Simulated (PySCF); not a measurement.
Ranking problems on computed properties.

Each SMILES stands for a single optimised conformer of the isolated species, non-relativistic unless stated; the electronic structure was computed with PySCF and density fitting.

Dipoles, sizes and rotational constants follow the conformer. The torsions of the flexible species, by atom-mapped SMILES:
- `[CH3:1][NH:2][Si@H:3]([O:4][SiH3:5])[c:6]1[cH:7][cH:8][cH:9][o:10]1`: C1–N2–Si3–O4 -48°, N2–Si3–O4–Si5 -68°, N2–Si3–C6–C7 53°
- `[CH2:1][c:2]1[cH:3][cH:4][c:5]([CH2:6][F:7])[o:8]1`: C4–C5–C6–F7 0°
- `[CH3:1][SiH2:2][N:3]([SiH3:4])[CH2:5][C:6]#[C:7][C:8](=[O:9])[OH:10]`: C1–Si2–N3–Si4 69°, Si2–N3–C5–C6 74°, H–O10–C8–C7 180°
- `[CH2:1]=[CH:2][CH2:3][C@:4]1([CH3:5])[CH2:6][CH:7][O:8]1`: C1–C2–C3–C4 112°, C2–C3–C4–C5 66°
- `[O:1]=[C:2]([OH:3])[C:4]#[C:5][CH2:6][N:7]([SiH3:8])[CH2:9][SiH3:10]`: C5–C6–N7–Si8 -89°, C6–N7–C9–Si10 63°, H–O3–C2–O1 0°
- `[CH3:1][Si@H:2]1[Si@@H:3]([Cl:4])[Si@H:5]([OH:6])[Si@@H:7]1[Cl:8]`: H–O6–Si5–Si3 -159°
- `[CH3:1][O:2]/[CH:3]=[CH:4]/[Si@H:5]([C:6]#[N:7])[CH2:8][O:9][SiH3:10]`: C1–O2–C3–C4 1°, C3–C4–Si5–C6 143°, C4–Si5–C8–O9 -61°, Si5–C8–O9–Si10 175°

The conformers of `O[Si@@H]1CNC[SiH2]N[SiH2]N1`, `CO[Si@@H]1CC[C@@H](C#N)[SiH2]O1`, `O[SiH]1NC[SiH2]N[SiH2]CN1`, `C[Si@H]1O[Si](Cl)(Cl)[SiH2][SiH2]1`, `CN1[SiH2]N[SiH2]CN[Si@@H]1O` and `[SiH3]S[Si@H](Cl)[SiH]1CC=CC1` aren't listed.

(1) Rank by smallest rotational constant, lowest first (GFN2-xTB).
A. `O=C(O)C#CCN([SiH3])C[SiH3]`
B. `c1(occc1)[Si@H](NC)O[SiH3]`
C. `C[SiH2]N([SiH3])CC#CC(=O)O`
D. `[CH2]c1ccc(CF)o1` [radical]
E. `C=CC[C@]1(C)C[CH]O1` [radical]

(2) Give the two extremes of that set in cm⁻¹.

(3) Rank by HOMO energy, lowest first (PBE0/pcSseg-1 at GFN2-xTB geometries).
A. `O[Si@@H]1CNC[SiH2]N[SiH2]N1`
B. `CN1[SiH2]N[SiH2]CN[Si@@H]1O`
C. `CO[Si@@H]1CC[C@@H](C#N)[SiH2]O1`
D. `[SiH2](N(CC#CC(=O)O)[SiH3])C`
E. `C[Si@H]1O[Si](Cl)(Cl)[SiH2][SiH2]1`
F. `C1N[SiH](O)NC[SiH2]N[SiH2]1`

(4) Rank by HOMO–LUMO gap, lowest first (PBE0/pcSseg-1 at GFN2-xTB geometries).
A. `O[Si@@H]1CNC[SiH2]N[SiH2]N1`
B. `C[Si@H]1[Si@@H](Cl)[Si@H](O)[Si@@H]1Cl`
C. `N1([Si@H](NC[SiH2]N[SiH2]1)O)C`
D. `[SiH3]S[Si@H](Cl)[SiH]1CC=CC1`
E. `O=C(O)C#CCN([SiH3])C[SiH3]`
F. `CO[Si@@H]1CC[C@@H](C#N)[SiH2]O1`
G. `C[Si@H]1O[Si](Cl)(Cl)[SiH2][SiH2]1`

(5) Give the two extremes of that set in kcal/mol.

(6) Rank by dipole moment, lowest first (PBE0/pcSseg-1 at GFN2-xTB geometries).
A. `OC(C#CCN([SiH2]C)[SiH3])=O`
B. `[SiH3]O[Si@H](c1occc1)NC`
C. `CO/C=C/[Si@H](C#N)CO[SiH3]`
D. `C[Si@H]1[Si@@H](Cl)[Si@H](O)[Si@@H]1Cl`

(7) By how much do the two ends of that ranking differ?

## Answers

(1) A (0.382 GHz), C (0.441 GHz), B (0.509 GHz), D (1.067 GHz), E (1.300 GHz).

(2) `O=C(O)C#CCN([SiH3])C[SiH3]`: 0.0127 cm⁻¹; `C=CC[C@]1(C)C[CH]O1` [doublet state]: 0.0434 cm⁻¹.

(3) C (-8.18 eV), E (-8.01 eV), D (-7.21 eV), A (-6.83 eV), B (-6.67 eV), F (-6.32 eV).

(4) B (4.83 eV), E (5.48 eV), D (6.42 eV), G (6.78 eV), C (7.06 eV), A (7.44 eV), F (8.24 eV).

(5) `C[Si@H]1[Si@@H](Cl)[Si@H](O)[Si@@H]1Cl`: 111 kcal/mol; `CO[Si@@H]1CC[C@@H](C#N)[SiH2]O1`: 190 kcal/mol.

(6) D (0.77 D), A (1.31 D), B (1.65 D), C (3.43 D).

(7) By 2.66 D, between `CO/C=C/[Si@H](C#N)CO[SiH3]` and `C[Si@H]1[Si@@H](Cl)[Si@H](O)[Si@@H]1Cl`.

Timing: 13 timed runs behind this (inputs of 14 to 22 atoms) needed 39 s to 2.3 min of wall time each (median 1.8 min), on one thread of various AMD EPYC and Arm Neoverse processors. The hosts were shared with other jobs, which can slow a run.
